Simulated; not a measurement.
Energy profile

The step: CH₆GeO₂ ([CH3][O][GeH2][OH]) → CH₄GeO ([CH2]1[O][GeH2]1) + H₂O; bonds formed: Ge1–C4, O2–H5; bonds broken: Ge1–O2, C4–H5 (atoms numbered as in the saddle structure below).

```
10
angstrom
Ge -0.3956 -0.5421 0.7946
O 0.8452 1.1191 0.8829
O -0.9700 -1.2422 -0.7366
C 0.0372 -0.2812 -1.2330
H 0.6667 0.7411 -0.1994
H 0.5415 -1.4868 1.5401
H -1.5627 0.1087 1.5471
H 0.4097 1.9630 1.0553
H 0.8582 -0.8051 -1.7273
H -0.4302 0.4256 -1.9235
```

Electronic energies by CCSD(T) at an estimated basis limit (MP2 extrapolated from triple and quadruple zeta, plus CCSD(T) − MP2 in triple zeta), on PBE0-D4/def2-TZVP structures; CH6GeO2, singlet; no counterpoise correction. Computed with an electronic-structure code (basis: def2-TZVPP and def2-QZVPP); correlated methods freeze the cores. Filled d shells of the heavier atoms are correlated. The def2 sets are not built for correlating such inner shells, so the correlated values are less sure here. Extrapolation: Hartree–Fock as exp(−7.88 √X), correlation as X^−2.97.

**Question.** Give the profile in kJ/mol, counted from the start structure. (To be estimated.)

**Answer.** The calculation gives:
| point | kJ/mol |
| --- | --- |
| start structure | 0.0 |
| saddle | 319.9 |
| end structure | 203.6 |
| separated: CH4GeO (linked as [CH2]1[O][GeH2]1; Ge1, O3, C4, H6, H7, H9, H10; singlet) + H2O (O2, H5, H8; singlet) | 218.4 |

The T1 diagnostic stays at or below 0.015.

For scale, one of the runs: CCSD(T)/def2-TZVPP, 225 basis functions, launched by `dft run in.yaml --threads 4 --pin off --events-out ev --progress --plain --max-ram 9574MiB`. The run took 2.7 min on 4 CPU threads of an Arm Neoverse V1 (shared host), with 3.9 GiB of host memory at its peak.
